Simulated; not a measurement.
Results of a calculation; reference values are marked as such.
All-electron atom: K IX in [He] 2s2 2p5.5 3s1 4s0.5 (fractional occupations, a model configuration). Code: a radial shooting solver on a logarithmic mesh with Libxc functionals. Model: non-relativistic Kohn-Sham, exchange-only PBE, spin-polarised, spherical densities, point nucleus; open shells are filled with parallel spins first.

X-ray form factor f0, the Fourier transform of the density (f0(0) = 11):

sin(theta)/lambda (1/angstrom),f0 (electrons)
0.05,10.914
0.1,10.677
0.15,10.339
0.2,9.955
0.25,9.566
0.3,9.190
0.4,8.471
0.5,7.756
0.6,7.044
0.8,5.722
1,4.583
1.25,3.431
1.5,2.603
2,1.716

Timing: the run behind this took 0.08 s (wall time) on one thread of Arm Neoverse V2. The host was shared with other jobs.
